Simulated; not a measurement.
A set of 12 reactions (hydrogenolysis), with CCSD(T)/CBS values in kJ/mol:

| reaction | ΔE |
| --- | --- |
| `CCOC(=O)C(F)(F)F` + H₂ → `COC(=O)C(F)(F)F` + CH₄ | -54.3 |
| `NB(F)O[SiH3]` + H₂ → `NBF` + `O[SiH3]` | 98.3 |
| `CCO[SiH2]C` + H₂ → `CCO[SiH3]` + CH₄ | -18.1 |
| `[CH3][Al]([SiH3])[SH]` + H₂ → `[SiH3][AlH][SH]` + CH₄ | -21.2 |
| `NB(F)O[SiH3]` + H₂ → `NBO[SiH3]` + H–F | 109.9 |
| `CC(S)[SiH2]F` + H₂ → `F[SiH2]CS` + CH₄ | -61.5 |
| `CC[O][GaH][F]` + H₂ → `CC[O][GaH2]` + H–F | 80.1 |
| `CC(S)[SiH2]F` + H₂ → `CC([SiH3])S` + H–F | 119.2 |
| `CCCBr` + H₂ → `CBr` + `CC` | -49.1 |
| `CCO[SiH2]C` + H₂ → `CO[SiH2]C` + CH₄ | -51.8 |
| `F[C@H]1C[C@@H]1[ZnH]` + H₂ → `FC1CC1` + `[ZnH2]` | -29.9 |
| `FC1(F)OC1Cl` + H₂ → `F[C@H]1O[C@@H]1Cl` + H–F | -81.4 |

Gas-phase electronic energies from the program, PBE0-D4/def2-TZVP geometries. CCSD(T)/CBS is the MP2 limit (def2-TZVPP, def2-QZVPP) plus CCSD(T) − MP2 in def2-TZVPP, frozen cores. This one scheme is used for every species. Functionals use def2-TZVPP. B3LYP here is the variant with VWN-RPA as its local correlation; programs differ in this. For Br, Ga outer-core shells are correlated without core-valence functions, which leaves a few kJ/mol of doubt a bond. Scalar relativity is left out up to krypton. One conformer a species, not always the lowest.

Problem. Give the mean, mean absolute and largest difference (level minus CCSD(T)/CBS, kJ/mol) for: PBE-D4, revPBE-D4, PBE0-D4, B3LYP-D4, CAM-B3LYP-D4, PBE, BLYP, r2SCAN, PBE0, BHLYP, HF/def2-SVP, MP2/def2-SVP, HF/def2-TZVPP, MP2/def2-QZVPP. (Estimate.)

Solution. The calculation gave: 
```csv
level,mean,mean absolute,largest
PBE-D4,1.3,3.0,15.7
revPBE-D4,3.9,4.9,16.7
PBE0-D4,-1.6,3.6,10.5
B3LYP-D4,-0.3,5.2,11.3
CAM-B3LYP-D4,-1.0,7.0,13.5
PBE,-2.8,5.1,13.9
BLYP,-5.8,10.1,-17.1
r2SCAN,3.2,6.0,20.1
PBE0,-5.1,6.6,-11.1
BHLYP,-8.0,11.1,-22.5
HF/def2-SVP,-13.6,20.4,-34.6
MP2/def2-SVP,5.6,10.0,27.1
HF/def2-TZVPP,-13.9,16.6,-39.0
MP2/def2-QZVPP,3.7,4.1,9.5
```

The largest T1 diagnostic in the set is 0.016, for `[ZnH2]` (customary mark 0.02).

CCSD(T)/CBS is a level of theory with its own doubt, and the functionals carry their triple-zeta basis error, so these figures describe this set and don't rank the functionals.

Wall-clock times of runs on species here (2 to 15 atoms): revPBE-D4/def2-TZVPP single point (27 runs), 0.1 to 2.6 s each on 2 to 4 threads, plus one NVIDIA H100 GPU for 2 of the runs; PBE0-D4/def2-TZVP vibrational analysis (27 runs), 0.15 s to 3.4 min each on 2 to 4 threads, plus one NVIDIA H100 GPU for 2 of the runs. They ran on various AMD EPYC, Arm Neoverse and Intel Xeon processors (where recorded). Some hosts and some GPUs were shared, so the times are rough. The program was a development build.
